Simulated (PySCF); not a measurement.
# Rn⁶⁴⁺ (radon, charge +64) across methods

[Ar] 3d4, high-spin 5D determinant. Computed with PySCF 2.14 in an even-tempered Gaussian basis (17 s from 19 bohr⁻², ratio 2.5; 13 p from 25 bohr⁻², ratio 2.5; 7 d from 25 bohr⁻², ratio 2.5; 4 f from 90 bohr⁻², ratio 2.7; 3 g from 130 bohr⁻², ratio 2.7), with the spin-free X2C one-electron Hamiltonian (Gaussian nucleus).

```tsv
method	E (hartree)	mean ε 3p α (eV)	mean ε 3p β (eV)	mean ε 3d α (eV)	Σ⟨r²⟩ (bohr²)	⟨S²⟩
B97-3	-19307.92	-7824.6	-7787.5	-7155.9	0.3493	6.000
UHF	-19305.87175	-7902.5	-7838.9	-7219.7	0.3493	6.000
PBE	-19308.77	-7795.5	-7767.4	-7131.4	0.3494	6.000
PBE0	-19308.33	-7822.7	-7785.9	-7153.9	0.3494	6.000
r2SCAN	-19308.70	-7809.8	-7774.2	-7139.6	0.3493	6.000
LDA	-19294.28	-7792.7	-7764.8	-7129.7	0.3496	6.000
```

Task: Estimate the same row for M06.

Result: E (hartree) = -19309.14; mean ε 3p α (eV) = -7825.6; mean ε 3p β (eV) = -7788.1; mean ε 3d α (eV) = -7156.0; Σ⟨r²⟩ (bohr²) = 0.3492; ⟨S²⟩ = 6.000.

Spin-orbit coupling is strong in this species (close to jj coupling), so the high-spin LS determinant is a model state, not a physical level.
